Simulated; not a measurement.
A set of 12 reactions (substitution), with CCSD(T)/CBS values in kJ/mol:

```tsv
reaction	ΔE
`CCN1BC1` + `B[SiH2]O` → `B[SiH2]OC` + `CN1BC1`	61.3
`CC(N)F` + `C#CO` → `C#COC(C)F` + NH₃	15.4
`CCCCCl` + `OC1=C(F)C1` → `COC1=C(F)C1` + `CCCCl`	44.6
`C[CH2][Al]([NH2])[NH2]` + `[OH][Al]([F])[F]` → `CC[O][Al]([F])[F]` + `[NH2][AlH][NH2]`	73.6
`CC(C)(C)[O][Ge][F]` + `[NH2][Al]([F])[Cl]` → `C[NH][Al]([F])[Cl]` + `CC(C)[O][Ge][F]`	62.0
`NC(=O)C(O)O` + `N[SiH3]` → `NC(=O)N[SiH3]` + `OCO`	-17.2
`CNCF` + H₂Se → `CNC[SeH]` + H–F	-5.2
`FC[SiH2]S` + `[OH][SnH3]` → `FC[O][SnH3]` + `[SiH3]S`	19.3
`CC[NH][SnH3]` + `S[SiH2][GeH3]` → `CS[SiH2][GeH3]` + `C[NH][SnH3]`	21.7
`CNNC` + `[F][Sn][SH]` → `C[S][Sn][F]` + `CNN`	-14.2
`BN/C(C)=C\F` + CH₃OH → `CO/C(C)=C\F` + `BN`	20.4
`C/N=C/[SeH]` + H–F → `C/N=C\F` + H₂Se	15.5
```

Program: an electronic-structure code. Geometries: PBE0-D4/def2-TZVP. ΔE: electronic, gas phase. CCSD(T)/CBS is the MP2 limit (def2-TZVPP, def2-QZVPP) plus CCSD(T) − MP2 in def2-TZVPP, frozen cores. This one scheme is used for every species. Double bonds are as drawn, so ΔE can hold a change between cis and trans. Functionals use def2-TZVPP. B3LYP here is the variant with VWN-RPA as its local correlation; programs differ in this. Elements past krypton have def2 core potentials. For Ge, Se, Sn outer-core shells are correlated without core-valence functions, which leaves a few kJ/mol of doubt a bond. Scalar relativity is left out up to krypton. Each species was taken in one conformer, which may not be the lowest.

(1) Give the mean, mean absolute and largest difference (level minus CCSD(T)/CBS, kJ/mol) for: r2SCAN-D4, PBE0-D4, B3LYP-D4, B2PLYP, PBE, B3LYP, HF/def2-TZVPP, MP2/def2-TZVPP, SCS-MP2/def2-TZVPP, CCSD/def2-TZVPP, CCSD(T)/def2-TZVPP, HF/def2-QZVPP, MP2/CBS(def2), CCSD/CBS(def2). (Estimate.)

The largest T1 diagnostic in the set is 0.016, for `[F][Sn][SH]` (customary mark 0.02).

CCSD(T)/CBS is a level of theory with its own doubt, and the functionals carry their triple-zeta basis error, so these figures describe this set and don't rank the functionals.

Answers

(1) The calculation gave: 
| level | mean | mean absolute | largest |
| --- | --- | --- | --- |
| r2SCAN-D4 | -1.9 | 5.1 | 17.5 |
| PBE0-D4 | -1.4 | 3.7 | 9.4 |
| B3LYP-D4 | -3.9 | 6.7 | 15.3 |
| B2PLYP | -2.8 | 5.5 | 14.1 |
| PBE | -2.2 | 6.0 | 16.3 |
| B3LYP | -4.2 | 9.0 | 23.8 |
| HF/def2-TZVPP | -7.5 | 14.3 | 30.6 |
| MP2/def2-TZVPP | 0.8 | 2.5 | -7.6 |
| SCS-MP2/def2-TZVPP | -1.8 | 2.4 | -4.6 |
| CCSD/def2-TZVPP | -1.4 | 4.1 | -8.2 |
| CCSD(T)/def2-TZVPP | -1.2 | 2.9 | -5.3 |
| HF/def2-QZVPP | -7.6 | 14.3 | 30.2 |
| MP2/CBS(def2) | 2.0 | 4.9 | 12.4 |
| CCSD/CBS(def2) | -0.2 | 1.5 | -3.3 |

Wall times of runs on species here (2 to 16 atoms): PBE0-D4/def2-TZVPP single point (46 runs), 0.15 to 8.5 s each on 2 to 4 threads, plus one NVIDIA H100 GPU for 2 of the runs; r2SCAN-D4/def2-TZVPP single point (46 runs), 0.5 to 13 s each on 2 to 4 threads, plus one NVIDIA H100 GPU for 2 of the runs; CCSD(T)/def2-QZVPP single point (11 runs), 0.75 s to 8.8 min each on 2 to 4 threads, plus one NVIDIA H100 GPU for one of the runs; PBE0-D4/def2-TZVP vibrational analysis (36 runs), 1.2 s to 4.4 min each on 2 to 4 threads, plus one NVIDIA H100 GPU for one of the runs. They ran on various AMD EPYC, Arm Neoverse and Intel Xeon processors (where recorded). Some hosts and some GPUs were shared, so the times are rough. The program was a development build.
